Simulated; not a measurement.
Neutral gold, 79 electrons, occupied as [Xe] 4f14 5d10 6s1. Calculated with a radial shooting solver on a logarithmic mesh with Libxc functionals: Dirac Kohn-Sham, LDA (Slater exchange, Perdew-Wang correlation), spin-unpolarised, spherical densities, point nucleus.

Normalised radial functions P(r) = r R(r) (large component), r in bohr:

| r | 4f5/2 | 5p3/2 | 5d3/2 |
|---|---|---|---|
| 0.003413 | 0.0000 | 0.0136 | 0.0003 |
| 0.005385 | 0.0000 | 0.0301 | 0.0010 |
| 0.008496 | 0.0001 | 0.0634 | 0.0030 |
| 0.0134 | 0.0004 | 0.1237 | 0.0090 |
| 0.02115 | 0.0022 | 0.2119 | 0.0262 |
| 0.03363 | 0.0105 | 0.2878 | 0.0708 |
| 0.05307 | 0.0445 | 0.2240 | 0.1586 |
| 0.08372 | 0.1613 | -0.0940 | 0.2652 |
| 0.1321 | 0.4674 | -0.4062 | 0.2406 |
| 0.2084 | 0.9974 | -0.0553 | -0.0869 |
| 0.3315 | 1.4334 | 0.5910 | -0.4185 |
| 0.523 | 1.2715 | 0.0241 | -0.0854 |
| 0.8251 | 0.6696 | -1.0177 | 0.6361 |
| 1.302 | 0.1893 | -0.8917 | 0.8627 |
| 2.054 | 0.0245 | -0.2733 | 0.5595 |
| 3.267 | 0.0010 | -0.0274 | 0.2146 |
| 5.154 | 0.0000 | -0.0006 | 0.0467 |
| 8.132 | 0.0000 | 0.0000 | 0.0042 |

4f5/2: eigenvalue -83.477 eV, 0 radial nodes, <r> = 0.495 bohr, 90 % of the charge inside 0.796 bohr. 5p3/2: eigenvalue -55.571 eV, 3 radial nodes at r = 0.0752, 0.216, 0.528 bohr, <r> = 1.10 bohr, 90 % of the charge inside 1.61 bohr. 5d3/2: eigenvalue -8.084 eV, 2 radial nodes at r = 0.190, 0.553 bohr, <r> = 1.57 bohr, 90 % of the charge inside 2.49 bohr.

Run time: the calculation behind this took 0.21 s of wall time on one thread (processor not recorded).
